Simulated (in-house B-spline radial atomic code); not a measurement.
Successive ionisation energies of americium; each step leads to the configuration of the next row (after the last: bare). Dirac energy differences include first-order Breit, QED and recoil terms. NIST's values go from ground level to ground level; the uncertainty of those that are theory runs from under 0.1 % in few-electron ions to several per cent in heavy many-electron ones. Computed with an all-electron radial atomic-structure program (B-spline basis): Dirac-Hartree-Fock, jj configuration that fills j = l - 1/2 first, finite nuclei.

A number in brackets counts the electrons of a j subshell.

```
  ion               configuration  ionisation energy (eV)  tabulated value (eV)    tabulated kind  computed minus tabulated (eV)  highest orbital  largest mean radius (bohr)
Am84+                    [Ne] 3s1                 13190.2                 13190  tabulated theory                              0            3s1/2                     0.12992
Am85+                [He] 2s2 2p6                       ?                     ?  tabulated theory                              ?                ?                           ?
Am86+  [He] 2s2 2p1/2(2) 2p3/2(3)                 27562.6                 27550  tabulated theory                             13            2p3/2                    0.052862
Am87+  [He] 2s2 2p1/2(2) 2p3/2(2)                 28022.4                 28040  tabulated theory                            -18            2p3/2                    0.052692
Am88+  [He] 2s2 2p1/2(2) 2p3/2(1)                 28485.6                 28500  tabulated theory                            -14            2p3/2                    0.052523
Am89+           [He] 2s2 2p1/2(2)                 33674.0                 33700  tabulated theory                            -26            2p1/2                    0.052355
Am90+           [He] 2s2 2p1/2(1)                 34287.5                 34300  tabulated theory                            -12            2p1/2                    0.052136
Am91+                    [He] 2s2                 35060.6                 35100  tabulated theory                            -39            2s1/2                    0.051919
Am92+                    [He] 2s1                       ?                     ?  tabulated theory                              ?                ?                           ?
Am93+                         1s2                       ?                     ?  tabulated theory                              ?                ?                           ?
Am94+                         1s1                142151.7              142153.5  tabulated theory                             -2            1s1/2                    0.012881
```

(1) Fill in the row of Am85+.

(2) Fill in the row of Am92+.

(3) Fill in the row of Am93+.

(4) Where is the largest jump?

## Answers

(1) ionisation energy (eV): 27106.4; tabulated value (eV): 27110; computed minus tabulated (eV): -4; highest orbital: 2p3/2; largest mean radius (bohr): 0.053032.

(2) ionisation energy (eV): 35546.9; tabulated value (eV): 35549.4; computed minus tabulated (eV): -2; highest orbital: 2s1/2; largest mean radius (bohr): 0.051726.

(3) ionisation energy (eV): 139760.4; tabulated value (eV): 139769.5; computed minus tabulated (eV): -9; highest orbital: 1s1/2; largest mean radius (bohr): 0.012949.

(4) From Am92+ to Am93+, by a factor of 3.93 (35547 to 139760 eV); the highest orbital goes from 2s1/2 to 1s1/2.

Cost: 11 timed runs behind this took 0.1 to 0.67 s of wall time each (median 0.15 s), on one thread (processor not recorded).
